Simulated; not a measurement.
Species: Kr. Configuration: [Ar] 3d10 4s2 4p4 4d2 (not the ground configuration).

All-electron calculation, scalar-relativistic Kohn-Sham, PBEsol, spin-polarised, spherical densities, finite nucleus; open shells are filled with parallel spins first; Fermi nuclear charge, rms radius 4.1884 fm. Program: a radial shooting solver on a logarithmic mesh with Libxc functionals.

Energy parts (eV):
total: -75851.537
kinetic: 77579.930
electron-nucleus: -182671.783
Hartree: 31806.197
exchange-correlation: -2565.881

Orbitals (lengths in bohr, moments of r in powers of bohr; r(max) is where P^2 peaks):
orbital  occ.  eigenvalue (eV)      <r>   r(max)
1s up       1        -14159.06  0.04151  0.02709
1s down     1        -14158.90  0.04151  0.02709
2s up       1        -1873.821   0.1836   0.1543
2s down     1        -1873.684   0.1836   0.1543
2p up       3        -1658.515   0.1602   0.1234
2p down     3        -1658.330   0.1602   0.1234
3s up       1        -274.0899   0.5307   0.4672
3s down     1        -273.8593   0.5306   0.4673
3p up       3        -205.5381   0.5408   0.4633
3p down     3        -205.2784   0.5405   0.4634
3d up       5         -91.9710   0.5556   0.4107
3d down     5         -91.6417   0.5541   0.4107
4s up       1         -32.3879    1.520    1.322
4s down     1         -30.1087    1.513    1.313
4p up       3         -17.6511    1.789    1.500
4p down     1         -15.2726    1.794    1.491
5s up       0          -3.1541    4.767    4.046
5p up       0          -1.2522    6.645    5.517
4d up       2          -1.0843    4.338    2.686

The highest occupied level is 4d up at -1.084 eV. The configuration is held as typed, so some empty levels lie below it. The spin density at the nucleus is -1.309 e/bohr^3 (1s -0.316, 2s 0.023, 3s 0.098, 4s -1.114). Summed over all electrons, <r^2> = 75.53 bohr^2, which gives a Langevin (diamagnetic) susceptibility term of -59.8 x 10^-6 cm^3/mol.

The run behind this needed 0.2 s of wall time on one thread (processor not recorded).
